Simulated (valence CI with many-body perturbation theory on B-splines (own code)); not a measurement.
Which ion has this spectrum?

A relativistic CI+MBPT calculation for an atom or ion with 72 electrons gives these levels (cm⁻¹):

| J | Parity | E | g |
| --- | --- | --- | --- |
| 0 | even | 0 |  |
| 1 | even | 419436 | 1.50 |
| 4 | even | 457268 | 1.05 |
| 2 | even | 466390 | 1.17 |
| 3 | even | 474554 | 1.09 |
| 2 | even | 862597 | 1.36 |
| 0 | even | 865126 |  |
| 4 | even | 876402 | 1.13 |
| 3 | even | 879603 | 1.20 |
| 5 | even | 892516 | 1.09 |
| 6 | even | 903969 | 1.07 |
| 1 | even | 905602 | 1.02 |
| 3 | even | 912477 | 1.04 |
| 4 | even | 918728 | 1.04 |

The energies are calculated, and their last digits are not significant.

Q: Which is it?
A. Lv44+
B. Mc43+
C. Og46+
D. Ts45+

A: C. Og46+, ground level (5d3/2^4) J=0.

The run behind this took 65 s of wall time on one thread of Intel Xeon at 2.3 GHz. The host was shared, so the time is rough.
